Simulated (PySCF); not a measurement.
**A survey of ¹⁷O NMR shifts**

PySCF calculation with GIAO PBE0/pcSseg-1 shieldings and GFN2-xTB geometry; isolated molecule, no relativistic terms, rapidly exchanging positions averaged, single conformer.

Shieldings were converted by a linear fit to measured shifts: ¹⁷O: δ = 266.70 − 0.911σ (rms 10.7 ppm, 155 shifts, 12.2 ppm with the 3 outliers that the fit left out vs liquid water, solution or neat liquid). Occasional misses reach two or three times the rms, and more in compound classes unlike the fitted ones.

Task: Give the ¹⁷O shifts of `O=COC1=CC(=O)C1`, `CO[Si@@H](F)C/C=C/F`, `O=CC1=COC=CO1`, `CC#C[C@@H]1CCC[C@H]1OC`, `O[Si]1(O[SiH3])SC=CS1`.

Result: 
```json
{"compound": "[O:1]=[CH:2][O:3][C:4]1=[CH:5][C:6](=[O:7])[CH2:8]1", "environment": "O7: ketone oxygen", "δ (ppm)": "494.6"}
{"compound": "[O:1]=[CH:2][O:3][C:4]1=[CH:5][C:6](=[O:7])[CH2:8]1", "environment": "O1: ester carbonyl oxygen", "δ (ppm)": "395.8"}
{"compound": "[O:1]=[CH:2][O:3][C:4]1=[CH:5][C:6](=[O:7])[CH2:8]1", "environment": "O3: ester alkoxy oxygen", "δ (ppm)": "206.8"}
{"compound": "CO[Si@@H](F)C/C=C/F", "environment": "oxygen bonded to C, Si", "δ (ppm)": "-3.6"}
{"compound": "[O:1]=[CH:2][C:3]1=[CH:4][O:5][CH:6]=[CH:7][O:8]1", "environment": "O1: aldehyde oxygen", "δ (ppm)": "534.9"}
{"compound": "[O:1]=[CH:2][C:3]1=[CH:4][O:5][CH:6]=[CH:7][O:8]1", "environment": "O5: ether oxygen", "δ (ppm)": "73.6"}
{"compound": "[O:1]=[CH:2][C:3]1=[CH:4][O:5][CH:6]=[CH:7][O:8]1", "environment": "O8: ether oxygen", "δ (ppm)": "54.1"}
{"compound": "CC#C[C@@H]1CCC[C@H]1OC", "environment": "ether oxygen", "δ (ppm)": "16.8"}
{"compound": "[OH:1][Si:2]1([O:3][SiH3:4])[S:5][CH:6]=[CH:7][S:8]1", "environment": "O1: oxygen bonded to Si, H", "δ (ppm)": "39.1"}
{"compound": "[OH:1][Si:2]1([O:3][SiH3:4])[S:5][CH:6]=[CH:7][S:8]1", "environment": "O3: oxygen bonded to 2 Si", "δ (ppm)": "24.0"}
```

Task: Match the shifts 580.5, 543.1, 39.8, -23.0 ppm to `CC(C)CO[SiH3]`, `C[C@@H](O)C[SiH2][SiH2][SiH2]F`, `O=C1CCC(C2CC2)CC1`, `CC(=O)[C@@H]1C[C@H]2CC[C@@H]1C2`.

Result: 580.5: O=C1CCC(C2CC2)CC1 (ketone oxygen); 543.1: CC(=O)[C@@H]1C[C@H]2CC[C@@H]1C2 (ketone oxygen); 39.8: C[C@@H](O)C[SiH2][SiH2][SiH2]F (alcohol oxygen); -23.0: CC(C)CO[SiH3] (oxygen bonded to C, Si).

Cost: 9 timed runs behind this (PBE0/pcSseg-1 NMR shielding; inputs of 12 to 24 atoms) needed 15 s to 4.3 min of wall time each (median 52 s), on one thread of various AMD EPYC, Arm Neoverse and Intel Xeon processors (where recorded). Some hosts were shared with other jobs, which can slow a run.
